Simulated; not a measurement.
The californium ion Cf+, 97 electrons, occupied as [Rn] 5f10 7s1. Method: scalar-relativistic Kohn-Sham, TASK exchange with Perdew-Wang LDA correlation, spin-polarised, spherical densities, finite nucleus; open shells are filled with parallel spins first (spin-orbit coupling, left out, can overturn this in heavy ions); meta-GGA in the generalised Kohn-Sham scheme; Fermi nuclear charge, rms radius 5.84 fm (estimated from 0.836 A^(1/3) + 0.57 fm); computed with a radial shooting solver on a logarithmic mesh with Libxc functionals.

Normalised radial functions P(r) = r R(r), r in bohr:

r           6s up  6s down    5f up
0.001596   0.1084   0.1069   0.0000
0.002579   0.1325   0.1307   0.0000
0.004202   0.1462   0.1442   0.0000
0.006845   0.1287   0.1269   0.0001
0.01106    0.0545   0.0537   0.0003
0.01802   -0.0860  -0.0848   0.0016
0.02936   -0.2101  -0.2072   0.0082
0.04744   -0.1178  -0.1162   0.0360
0.07728    0.2214   0.2184   0.1306
0.1259     0.1804   0.1778   0.3406
0.2035    -0.3814  -0.3762   0.5208
0.3315     0.0610   0.0606   0.2233
0.54       0.5342   0.5251  -0.5876
0.8726    -0.6652  -0.6570  -1.0007
1.422     -0.9520  -0.9514  -0.7033
2.316     -0.2763  -0.2907  -0.2847
3.742     -0.0215  -0.0204  -0.0737
6.097     -0.0004  -0.0002  -0.0108
9.932     0.0000  0.0000  -0.0004

6s up: eigenvalue -67.158 eV, 5 radial nodes at r = 0.0137, 0.0571, 0.147, 0.322, 0.691 bohr, <r> = 1.31 bohr, 90 % of the charge inside 1.86 bohr. 6s down: eigenvalue -64.271 eV, 5 radial nodes at r = 0.0137, 0.0571, 0.147, 0.322, 0.690 bohr, <r> = 1.32 bohr, 90 % of the charge inside 1.89 bohr. 5f up: eigenvalue -11.743 eV, 1 radial node at r = 0.385 bohr, <r> = 1.17 bohr, 90 % of the charge inside 1.87 bohr.

Empty levels of this run are not shown, since the potential may be unsettled where no density lies.

The calculation behind this took 0.48 s of wall time on one thread (processor not recorded).
